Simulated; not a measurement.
Species: Hs2+. Configuration: [Rn] 5f14 6d5 7s1. Method: scalar-relativistic Kohn-Sham, PBEsol, spin-polarised, spherical densities, finite nucleus; open shells are filled with parallel spins first (spin-orbit coupling, left out, can overturn this in heavy ions); Fermi nuclear charge, rms radius 5.97 fm (estimated from 0.836 A^(1/3) + 0.57 fm); computed with a radial shooting solver on a logarithmic mesh with Libxc functionals.

Normalised radial functions P(r) = r R(r), r in bohr:

r	6s down	6d down
0.002545	0.1776	0.0002
0.003449	0.1817	0.0005
0.004711	0.1704	0.0012
0.006436	0.1355	0.0026
0.008723	0.0719	0.0055
0.01192	-0.0253	0.0117
0.01628	-0.1415	0.0239
0.02206	-0.2362	0.0457
0.03014	-0.2504	0.0826
0.04118	-0.1182	0.1337
0.05581	0.1356	0.1824
0.07625	0.3491	0.1907
0.1042	0.2413	0.1017
0.1412	-0.2008	-0.0849
0.1929	-0.4931	-0.2537
0.2635	-0.0674	-0.1873
0.3571	0.6122	0.1327
0.4878	0.4572	0.3920
0.6665	-0.5692	0.2126
0.9032	-1.2053	-0.2940
1.234	-0.9490	-0.7294
1.686	-0.3913	-0.8099
2.285	-0.0896	-0.6128
3.121	-0.0095	-0.3267
4.264	-0.0004	-0.1152
5.779	0.0000	-0.0259
7.895	0.0000	-0.0029

6s down: eigenvalue -123.12 eV, 5 radial nodes at r = 0.0111, 0.0480, 0.125, 0.271, 0.567 bohr, <r> = 1.02 bohr, 90 % of the charge inside 1.44 bohr. 6d down (empty): eigenvalue -20.539 eV, 3 radial nodes at r = 0.124, 0.319, 0.765 bohr, <r> = 1.88 bohr, 90 % of the charge inside 2.82 bohr.

Cost: the calculation behind this took 0.34 s (wall time) on one thread (processor not recorded).
